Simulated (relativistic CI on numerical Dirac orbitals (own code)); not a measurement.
## One change at a time: Md⁷⁸⁺

Base calculation: Dirac-Coulomb-Breit CI, separate exchange-only KLI orbitals for each configuration, a model potential for QED, unscaled Slater integrals.

CI space (outside the closed core [Ne]): 3s²3p⁶3d⁵, 3s²3p⁵3d⁶, 3s²3p⁴3d⁷, 3s3p⁶3d⁶, 3p⁶3d⁷, 3s3p⁵3d⁷, 3s²3p⁶3d⁴4s, 3s²3p⁶3d⁴4p, 3s²3p⁴3d⁶4s, 3s²3p⁶3d⁴4d, 3s²3p⁵3d⁵4s, 3s²3p⁴3d⁶4p, 3s²3p⁶3d⁴4f, 3s²3p⁵3d⁵4p, 3s²3p⁶3d³4s², 3s3p⁵3d⁶4s, 3s²3p⁶3d³4s4p, 3s3p⁵3d⁶4p, 3s3p⁶3d⁵4s, 3s²3p⁵3d⁴4s². Levels of other configurations are missing.

Variants: (1) configuration mixing switched off. Shifts of the energy above 3s²3p⁶3d⁵ ²D5/2, in eV, for the lowest level and the first level of each name with at least 55 % of one term (blank where a level changes its place among those of its configuration and J or its character, or is not in the variant):

```tsv
Level	Base	Δ(1)
3s²3p⁶3d⁵ ²D5/2	0.00	0.00
3s²3p⁶3d⁵ ²D3/2	359.55	+0.69
3s²3p⁶3d⁵ ⁴G9/2	607.55	-2.21
3s²3p⁶3d⁵ ²I13/2	609.34	-3.00
3s²3p⁶3d⁵ ⁴D1/2	618.70	-1.23
3s²3p⁶3d⁵ ²G7/2	630.35	-1.41
3s²3p⁶3d⁵ ⁴F5/2	635.86	-0.76
3s²3p⁶3d⁵ ²P3/2	682.74	+0.15
3s²3p⁵3d⁶ ⁴H°13/2	1075.01	-3.62
3s²3p⁵3d⁶ ⁴I°15/2	1085.36	-3.83
```

At this charge energies of transitions that change n are usually good to better than 1 %, and those within a shell (Δn = 0) to a few per cent.

Ionisation energy from the two ground configurations alone: base 10407.1 eV. The NIST ASD value (theoretical) is 10410 eV.

LS names give the leading component of a level, which can be under half, so a name can repeat, a term be missing and a line seem to break the LS rules.

Cost: of two timed runs behind this, the shorter needed 16 s of wall time and the longer 17 s, on one thread (processor not recorded).
